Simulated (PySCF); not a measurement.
C3H10O2Si.
Geometry (PBE0-D3(BJ)/def2-SVP, Å), atoms numbered from 1 in this order:
```
atom  x, y, z in Å
C1    -1.307   -1.257   -0.514
C2    -0.506   -0.128    0.106
C3    -1.188    1.221   -0.040
O4     0.763   -0.102   -0.517
Si5    2.191    0.422    0.144
O6     3.425   -0.550   -0.373
H7    -1.445   -1.075   -1.591
H8    -2.297   -1.344   -0.043
H9    -0.777   -2.213   -0.394
H10   -0.376   -0.340    1.187
H11   -0.596    2.015    0.442
H12   -1.297    1.476   -1.106
H13   -2.186    1.214    0.423
H14    2.564    1.782   -0.319
H15    2.016    0.389    1.633
H16    3.304   -1.497   -0.255
```

Jobs on this species (16 atoms, 58 electrons) with PySCF (density fitting). Hardware of each: Arm Neoverse V2, one thread, no GPU (shared host). Times come from a shared host and carry two figures at best.

```csv
level and settings,work,basis functions,SCF cycles,wall time
"PBE0/pcSseg-1, IEF-PCM acetone","shieldings, charges and field gradients",159,?,?
wB97X-D/pcSseg-1,shieldings,159,?,?
BHandHLYP/pcSseg-1,shieldings,159,13,12 s
"PBE0-D3(BJ)/def2-SVP, grid level 1",geometry optimisation from a GFN2-xTB start,138,85,80 s
PBE0/def2-SVPD,"6 singlets by full TDDFT, polarisability, dynamic polarisability",210,14,33 s
LC-wPBE/pcSseg-1,shieldings,159,16,27 s
"PBE0/pcSseg-1, IEF-PCM dimethylsulfoxide",shieldings,159,14,15 s
B97-2/pcSseg-1,shieldings,159,13,13 s
"PBE0/def2-SVPD, IEF-PCM acetone","6 singlets by full TDDFT, polarisability",210,14,26 s
```

**Question.** Fill in the missing figures.

**Answer.** 
- PBE0/pcSseg-1, IEF-PCM acetone; shieldings, charges and field gradients: 17 s, 14 SCF cycles
- wB97X-D/pcSseg-1; shieldings: 17 s, 14 SCF cycles

**Question.** What do all jobs in the table cost together?

**Answer.** About 4.0 min; the longest takes about 33 % of that, and about 6.7 times as long as the shortest.
